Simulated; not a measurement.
Reactions of CH6BNSeSi, SMILES `[SiH3]B1NC1[SeH]`.

Isolated molecules relaxed with PBE0-D4/def2-TZVP; ΔE leaves out vibrations. CCSD(T)/CBS adds triple-zeta CCSD(T) − MP2 to the extrapolated MP2 energy (def2 sets, frozen cores). This one scheme is used for every species, atoms too. Functionals use def2-TZVPP. No spin–orbit coupling; open shells (•) take unrestricted orbitals. Spin–orbit coupling would lower the free atoms: a little for B, C, Si; clearly for Se. Elements past krypton have def2 core potentials. Bonds to Ge, Se, Sn are less sure, by a few kJ/mol each and by 10 to 20 or more in all where they break to atoms, as the def2 sets lack core-valence functions. Scalar relativity is left out up to krypton. One conformer a species, not always the lowest.

| reaction | B2PLYP (kcal/mol) | PBE0-D4 (kcal/mol) | HF/CBS(def2) (kcal/mol) | CCSD(T)/CBS(def2) (kcal/mol) |
| --- | --- | --- | --- | --- |
| `[SiH3]B1NC1[SeH]` + `[SnH4]` → `[SeH][SnH3]` + `[SiH3]B1CN1` | -26.0 | -25.7 | -29.6 | -27.1 |
| `[SiH3]B1NC1[SeH]` + `[AlH2][NH][SiH3]` → `[SiH3][NH][AlH][SeH]` + `[SiH3]B1CN1` | -37.1 | -37.7 | -39.3 | -37.9 |
| `[SiH3]B1NC1[SeH]` + `BN[SiH3]` → `[SiH3]NB[SeH]` + `[SiH3]B1CN1` | -23.0 | -23.8 | -23.7 | -23.3 |
| `[SiH3]B1NC1[SeH]` + H₂ → `[SiH3]B1CN1` + H₂Se | -13.3 | -12.2 | -19.2 | -11.8 |
| `[SiH3]B1NC1[SeH]` → B• + C• + 6 H• + N• + Se• + Si• | 867.9 | 883.7 | 616.6 | 876.2 |
| `[SiH3]B1NC1[SeH]` + `Cl[CH2][GeH3]` → `Cl[CH2][GeH2][SeH]` + `[SiH3]B1CN1` | -21.8 | -22.1 | -23.7 | -21.7 |
| `[SiH3]B1NC1[SeH]` + ethane → `CC[SeH]` + `[SiH3]B1CN1` | 3.1 | 3.4 | 1.7 | 2.9 |
| `[SiH3]B1NC1[SeH]` + `[SiH3]Cl` → `Cl[SiH2][SeH]` + `[SiH3]B1CN1` | -21.2 | -22.2 | -22.6 | -21.8 |

Largest T1 diagnostic: 0.014, for `[SiH3]B1CN1`.

Wall-clock times of runs on species here (2 to 11 atoms): PBE0-D4/def2-TZVPP single point (16 runs), 0.05 to 4.4 s each; PBE0-D4/def2-TZVP relaxation (16 runs), 0.15 to 57 s each; PBE0-D4/def2-TZVP vibrational analysis (13 runs), 0.15 s to 2.4 min each; CCSD(T)/def2-TZVPP single point (16 runs), 0.1 s to 4.3 min each. They ran on 2 to 4 threads of various AMD EPYC, Arm Neoverse and Intel Xeon processors (where recorded). Some hosts were shared, so the times are rough. The program was a development build.
